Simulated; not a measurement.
Reaction (formal loss of a carbene): `BB(C)Cl` → `BBCl` + `[CH2]` (triplet)

Computed with an electronic-structure code on PBE0-D4/def2-TZVP structures; ΔE is electronic, products minus reactants. CCSD(T)/CBS is the MP2 limit (def2-TZVPP, def2-QZVPP) plus CCSD(T) − MP2 in def2-TZVPP, frozen cores. This one scheme is used for every species. Functionals use def2-TZVPP. B3LYP here is the variant with VWN-RPA as its local correlation; programs differ in this. Triplets are unrestricted, without spin–orbit coupling.

`BB(C)Cl`:

Cartesian coordinates in Å:
```
B -1.094 1.153 -0.379
B -0.344 -0.246 0.098
C 1.163 -0.600 0.243
Cl -1.549 -1.512 0.430
H -1.459 1.969 0.420
H -1.348 1.375 -1.529
H 1.354 -1.317 1.045
H 1.466 -1.092 -0.693
H 1.810 0.271 0.365
```

`BBCl`:

```xyz
6

B    -0.806   -0.179   -0.294
B     0.633    0.272    0.384
Cl    2.102   -0.424   -0.273
H    -1.421   -1.126    0.108
H    -1.282    0.418   -1.217
H     0.774    1.039    1.291
```

`[CH2]` (triplet):

```xyz
3

C    -0.146    0.096   -0.213
H    -0.754   -0.446    0.494
H     0.900    0.350   -0.281
```

Question: Is it downhill or uphill in electronic energy at CCSD(T)/CBS, and by how much? (Best estimate.)

Answer: The calculation gave: Uphill: ΔE = +116.8 kcal/mol.

Question: What do these levels give: B3LYP-D4, BHLYP, LC-ωPBE, RPA@PBE/def2-TZVPP, HF/def2-TZVPP, HF/CBS(def2)? (Best estimate.)

Answer: the program gave: B3LYP-D4 115.2, BHLYP 110.5, LC-ωPBE 114.4, RPA@PBE/def2-TZVPP 111.1, HF/def2-TZVPP 80.4, HF/CBS(def2) 80.3 kcal/mol.

Question: What do rigid-rotor, harmonic-oscillator terms from PBE0-D4/def2-TZVP frequencies (298.15 K, 1 bar) make of the CCSD(T)/CBS value? (Estimate.)

Answer: The calculation gave: ΔZPE = -6.9 kcal/mol, ΔH = +111.2 kcal/mol, ΔS = 151 J/(mol·K), ΔG = +100.4 kcal/mol. Open shells count their whole term as degenerate.

Largest T1 diagnostic among the species: 0.012.

The D4 term adds +2.4 kcal/mol with B3LYP and +1.3 kcal/mol with PBE0; it sums over pairs of atoms, weighted by their polarisabilities, and B3LYP, whose exchange is more repulsive, gets the larger term. From BLYP to BHLYP (50 % exact exchange), in def2-TZVPP and without D4, ΔE moves by −1.6 kcal/mol. Leaving LDA and LC-ωPBE aside and taking each functional with its dispersion term where it has one, the values, not all of them listed here, spread over 7.7 kcal/mol, from r2SCAN0-D4 to PBE-D4. LDA lies +18.1 kcal/mol from PBE without D4.

Wall times of runs on species here (3 to 9 atoms): LC-wPBE/def2-TZVPP single point (3 runs), 0.55 to 3 s each; PBE0-D4/def2-TZVPP single point (3 runs), 0.5 to 3.3 s each; r2SCAN0-D4/def2-TZVPP single point (3 runs), 0.81 to 5.5 s each; CCSD(T)/def2-QZVPP single point, 5.5 s; PBE0-D4/def2-TZVP relaxation (3 runs), 2.4 to 60 s each; PBE0-D4/def2-TZVP vibrational analysis (3 runs), 1.9 s to 2.2 min each. They ran on 2 threads of AMD EPYC 7R13 or Arm Neoverse V1. The hosts were shared with other jobs. The program was a development build.
